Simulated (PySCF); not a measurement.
Assigning NMR signals

Numbering as in the mapped SMILES `[CH:1]#[C:2][C:3]1=[CH:4][C:5]([CH3:6])=[CH:7][C@@H:8]1[F:9]`; H(Xn) means a hydrogen on atom n.

PySCF 2.14.0 with density-fitted response routines calculation with structure optimised with GFN2-xTB and PBE0/pcSseg-1 with gauge-including orbitals; relativity neglected, in vacuum, fast rotation and ring inversion assumed for equivalent nuclei, a single conformation.

δ = σ(ref) − σ, references computed at the same level: 13C and 1H vs TMS.

Question: Assign these signals to the numbered atoms. 13C{1H} NMR (computed): δ 151.7, 151.3, 138.4, 137.7, 102.1, 98.1, 83.2, 18.0.

Answer: 
```tsv
δ (ppm)	atoms	environment	reason
151.7	C5	fully substituted alkene carbon	the olefinic region
151.3	C4	alkene CH	an sp2 carbon of a C=C bond
138.4	C3	fully substituted alkene carbon	an sp2 carbon of a C=C bond
137.7	C7	alkene CH	an sp2 carbon of a C=C bond
102.1	C8	allylic sp3 CH bonded to F	deshielded by the electronegative neighbour
98.1	C1	terminal alkyne carbon	sp carbons lie upfield of alkene carbons because the cylindrical π system leaves one tensor component strongly shielded
83.2	C2	alkyne carbon	sp carbons lie upfield of alkene carbons because the cylindrical π system leaves one tensor component strongly shielded
18.0	C6	allylic methyl carbon	a saturated carbon with 1 carbon neighbour and no heteroatom attached
```

C5 and C4; C3 and C7 lie closer than the usual error of such a calculation, so a measured spectrum could show them in the other order.

Question: Assign these signals to the numbered atoms. 1H NMR (300 MHz, computed): δ 6.67 (m, 1H), 6.21 (m, 1H), 5.57 (m, 1H), 3.35 (s, 1H), 2.05 (s, 3H).

Answer: 
| δ (ppm) | atoms | environment | reason |
| --- | --- | --- | --- |
| 6.67 | H(C4) | hydrogen on an alkene CH | attached to an sp2 carbon and in the plane of the double bond |
| 6.21 | H(C7) | hydrogen on an alkene CH | – |
| 5.57 | H(C8) | hydrogen on an allylic sp3 CH bonded to F | its carbon carries F, which withdraws density |
| 3.35 | H(C1) | hydrogen on a terminal alkyne carbon | it lies on the axis of the triple bond, in its shielding cone |
| 2.05 | H(C6) | hydrogen on an allylic methyl carbon | allylic position |

Splittings by 19F in the carbon and heteronuclear signals aren't shown, as no couplings were computed. Shifts are as computed. Against solution values, carbons near 30 ppm lie about +3 ppm off and those near 130 ppm about +5 ppm. Of 1211 compounds with measured shifts, 218 miss one by over three times the rms of a fit or turn the order of signals round; such compounds aren't used in these exercises. No couplings were computed; multiplicities are counted from neighbouring protons, with m where these are inequivalent, close in shift, in a saturated or five-membered ring or joined by F or P, and br s for small geminal =CH2 splittings.

The PBE0/pcSseg-1 NMR shielding run behind this (16 atoms in its input) took 42 s (wall time) on one thread of Arm Neoverse V1, with a peak memory of 0.83 GiB. The host was shared with other jobs, which can slow a run.
